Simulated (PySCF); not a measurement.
One ligand Y is varied and pulled off as a radical: Zn(CH3)1–Y. All species are isolated molecules in the gas phase. One relaxed conformer stands for each flexible species; it need not be the lowest. Multiplicities are imposed; where one is given, others were not computed. Strings in code marks are SMILES.

The numbers are results of PBE-D3(BJ)/def2-TZVP // PBE-D3(BJ)/def2-SVP in PySCF, not measurements. 

| species | mean distance from the central atom to its bonded neighbours (Å) | coordination number | charge on the central atom (meta-Löwdin) (e) | LUMO (eV) |
|---|---|---|---|---|
| Y = Cl ([Zn(CH3)(Cl)]) | 2.027 | 2 | 1.07 | -1.37 |
| Y = F ([Zn(CH3)(F)]) | 1.838 | 2 | 1.14 | -1.39 |
| Y = Br ([Zn(CH3)(Br)]) | 2.097 | 2 | 1.05 | -1.44 |
| Y = OH ([Zn(CH3)(OH)]) | 1.859 | 2 | 1.09 | -1.17 |
| Y = NH2 ([Zn(CH3)(NH2)]) | 1.886 | 2 | 1.03 | -0.82 |
| Y = CH3 | 1.947 | 2 | 1.01 | -0.54 |
| Y = OCH3 ([Zn(CH3)(OCH3)]) | 1.859 | 2 | 1.10 | -1.13 |
| Y = N(CH3)2 ([Zn(CH3)(N(CH3)2)]) | 1.880 | 2 | 1.03 | -0.77 |
| Y = SH | 2.067 | 2 | 1.02 | -1.12 |
